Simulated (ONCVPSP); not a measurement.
**Building the ONCV potential for Cu (Z = 29) (LDA (Perdew-Zunger), scalar-relativistic).**

Cu (Z = 29), optimised norm-conserving Vanderbilt (ONCV), made with ONCVPSP 4.0.1 (LDA (Perdew-Zunger), scalar-relativistic). Core [Ne], reference 3s2 3p6 3d10 4p1. Waves: 3s: rc 0.85 bohr, ncon 5, nbas 8, qcut 16.1 1/bohr, 2 projectors, debl 0.5 Ha; 3p+4p: rc 1.25 bohr, ncon 3, nbas 7, qcut 12.4 1/bohr, 2 projectors; 3d: rc 1.45 bohr, ncon 4, nbas 9, qcut 10 1/bohr, 1 projector. Local part: polynomial inside 0.85 bohr (lpopt 5, dvloc0 -1 Ha). Core correction: Teter function, fcfact 4.25, rcfact 1.5.

(1) Is a potential produced?

Results:

(1) No. ONCVPSP 4.0.1 stopped with "ERROR pspot: first pseudo wave function has node, program will stop": the optimised pseudo-wave of the first projector has a node, so the radial equation cannot be inverted for a potential. It happened in the s channel.

Timing: the ONCVPSP run behind this lasted 0.37 s of wall time on one thread (processor not recorded).
